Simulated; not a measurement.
All-electron atom: Cs7+ in [Kr] 4d10 5s2 (the NIST ground configuration).

All-electron calculation, scalar-relativistic Kohn-Sham, PBE, spin-polarised, spherical densities, finite nucleus; Fermi nuclear charge, rms radius 4.8041 fm. Program: a radial shooting solver on a logarithmic mesh with Libxc functionals.

Energy parts (Ry):
total: -15550.2150
kinetic: 16384.0774
electron-nucleus: -37310.0024
Hartree: 5754.0851
exchange-correlation: -378.3751

Orbitals (lengths in bohr, moments of r in powers of bohr; <r^-3> diverges for s and p1/2):
| orbital | occ. | eigenvalue (Ry) | <r^-3> | <r> | <r^4> |
|---|---|---|---|---|---|
| 1s | 2 | -2637.837 | - | 0.02611 | 2.246e-06 |
| 2s | 2 | -419.4391 | - | 0.1121 | 0.0003777 |
| 2p | 6 | -376.9755 | 6588 | 0.09820 | 0.0002742 |
| 3s | 2 | -92.46835 | - | 0.2989 | 0.01582 |
| 3p | 6 | -78.79899 | 1284 | 0.2969 | 0.01656 |
| 3d | 10 | -58.73409 | 176.8 | 0.2734 | 0.01413 |
| 4s | 2 | -22.73134 | - | 0.6927 | 0.4265 |
| 4p | 6 | -18.34468 | 264.9 | 0.7356 | 0.5656 |
| 4d | 10 | -11.93463 | 29.29 | 0.8220 | 0.9880 |
| 5s | 2 | -7.69437 | - | 1.546 | 9.877 |
| 5p | 0 | -6.44317 | 52.49 | 1.706 | 14.79 |
| 4f | 0 | -5.33782 | 3.064 | 1.136 | 4.890 |
| 5d | 0 | -4.67983 | 5.415 | 2.055 | 31.77 |
| 6s | 0 | -3.87609 | - | 2.838 | 107.4 |

The highest occupied level is 5s at -104.69 eV. The density falls to 0.001 e/bohr^3 at r = 2.79 bohr. Summed over all electrons, <r^2> = 19.72 bohr^2, which gives a Langevin (diamagnetic) susceptibility term of -15.6 x 10^-6 cm^3/mol. The electron density at the nucleus is 3.066e+05 e/bohr^3 (large components only).

The calculation behind this needed 7.2 s of wall time on one thread (processor not recorded).
